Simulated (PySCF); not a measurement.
B(H)2(Me)(HOMe) (C2H9BO), SMILES BC.OC (of its parts, which are bonded in the computed structure), neutral, multiplicity 1.

Geometry optimised at PBE-D3(BJ)/def2-SVP. The structure was generated by enumeration; whether it is a known compound was not checked.

Level of theory: PBE-D3(BJ)/def2-SVP in PySCF 2.14.0.

No scaling factor is applied to the harmonic values.

Computed harmonic wavenumbers and intensities:
```json
[
 {"mode": "1", "ν (cm⁻¹)": "72", "IR (km/mol)": "1.0", "moving atoms (share of kinetic energy)": "H 62 %, C 23 %, O 10 %"},
 {"mode": "2", "ν (cm⁻¹)": "162", "IR (km/mol)": "1.0", "moving atoms (share of kinetic energy)": "H 83 %, C 12 %"},
 {"mode": "3", "ν (cm⁻¹)": "212", "IR (km/mol)": "1.3", "moving atoms (share of kinetic energy)": "H 74 %, C 22 %"},
 {"mode": "4", "ν (cm⁻¹)": "244", "IR (km/mol)": "9.5", "moving atoms (share of kinetic energy)": "H 52 %, C 20 %, O 16 %, B 11 %"},
 {"mode": "5", "ν (cm⁻¹)": "332", "IR (km/mol)": "3.8", "moving atoms (share of kinetic energy)": "H 40 %, O 25 %, B 20 %, C 14 %"},
 {"mode": "6", "ν (cm⁻¹)": "456", "IR (km/mol)": "84.5", "moving atoms (share of kinetic energy)": "B 44 %, O 39 %, H 14 %"},
 {"mode": "7", "ν (cm⁻¹)": "592", "IR (km/mol)": "75.3", "moving atoms (share of kinetic energy)": "H 91 %"},
 {"mode": "8", "ν (cm⁻¹)": "638", "IR (km/mol)": "19.0", "moving atoms (share of kinetic energy)": "H 91 %"},
 {"mode": "9", "ν (cm⁻¹)": "771", "IR (km/mol)": "16.4", "moving atoms (share of kinetic energy)": "H 62 %, C 24 %, B 11 %"},
 {"mode": "10", "ν (cm⁻¹)": "881", "IR (km/mol)": "19.2", "moving atoms (share of kinetic energy)": "H 75 %, B 12 %, C 8 %"},
 {"mode": "11", "ν (cm⁻¹)": "915", "IR (km/mol)": "13.8", "moving atoms (share of kinetic energy)": "H 42 %, B 31 %, C 25 %"},
 {"mode": "12", "ν (cm⁻¹)": "998", "IR (km/mol)": "83.4", "moving atoms (share of kinetic energy)": "C 36 %, H 35 %, O 24 %"},
 {"mode": "13", "ν (cm⁻¹)": "1017", "IR (km/mol)": "7.3", "moving atoms (share of kinetic energy)": "H 70 %, C 18 %, B 9 %"},
 {"mode": "14", "ν (cm⁻¹)": "1087", "IR (km/mol)": "81.0", "moving atoms (share of kinetic energy)": "H 83 %"},
 {"mode": "15", "ν (cm⁻¹)": "1104", "IR (km/mol)": "58.6", "moving atoms (share of kinetic energy)": "H 66 %, O 13 %, B 12 %, C 8 %"},
 {"mode": "16", "ν (cm⁻¹)": "1137", "IR (km/mol)": "5.4", "moving atoms (share of kinetic energy)": "H 77 %, C 13 %"},
 {"mode": "17", "ν (cm⁻¹)": "1141", "IR (km/mol)": "20.6", "moving atoms (share of kinetic energy)": "H 78 %, B 14 %"},
 {"mode": "18", "ν (cm⁻¹)": "1265", "IR (km/mol)": "30.4", "moving atoms (share of kinetic energy)": "H 73 %, C 24 %"},
 {"mode": "19", "ν (cm⁻¹)": "1304", "IR (km/mol)": "21.1", "moving atoms (share of kinetic energy)": "H 78 %, C 14 %"},
 {"mode": "20", "ν (cm⁻¹)": "1393", "IR (km/mol)": "4.0", "moving atoms (share of kinetic energy)": "H 91 %"},
 {"mode": "21", "ν (cm⁻¹)": "1395", "IR (km/mol)": "3.3", "moving atoms (share of kinetic energy)": "H 96 %"},
 {"mode": "22", "ν (cm⁻¹)": "1401", "IR (km/mol)": "4.0", "moving atoms (share of kinetic energy)": "H 96 %"},
 {"mode": "23", "ν (cm⁻¹)": "1418", "IR (km/mol)": "5.2", "moving atoms (share of kinetic energy)": "H 92 %"},
 {"mode": "24", "ν (cm⁻¹)": "1432", "IR (km/mol)": "8.2", "moving atoms (share of kinetic energy)": "H 97 %"},
 {"mode": "25", "ν (cm⁻¹)": "2401", "IR (km/mol)": "143.0", "moving atoms (share of kinetic energy)": "H 95 %"},
 {"mode": "26", "ν (cm⁻¹)": "2456", "IR (km/mol)": "206.8", "moving atoms (share of kinetic energy)": "H 89 %, B 11 %"},
 {"mode": "27", "ν (cm⁻¹)": "2935", "IR (km/mol)": "24.8", "moving atoms (share of kinetic energy)": "H 96 %"},
 {"mode": "28", "ν (cm⁻¹)": "2982", "IR (km/mol)": "24.4", "moving atoms (share of kinetic energy)": "H 97 %"},
 {"mode": "29", "ν (cm⁻¹)": "3008", "IR (km/mol)": "43.8", "moving atoms (share of kinetic energy)": "H 91 %, C 9 %"},
 {"mode": "30", "ν (cm⁻¹)": "3031", "IR (km/mol)": "22.5", "moving atoms (share of kinetic energy)": "H 91 %, C 9 %"},
 {"mode": "31", "ν (cm⁻¹)": "3081", "IR (km/mol)": "12.5", "moving atoms (share of kinetic energy)": "H 90 %, C 10 %"},
 {"mode": "32", "ν (cm⁻¹)": "3119", "IR (km/mol)": "1.4", "moving atoms (share of kinetic energy)": "H 90 %, C 10 %"},
 {"mode": "33", "ν (cm⁻¹)": "3671", "IR (km/mol)": "68.2", "moving atoms (share of kinetic energy)": "H 94 %"}
]
```
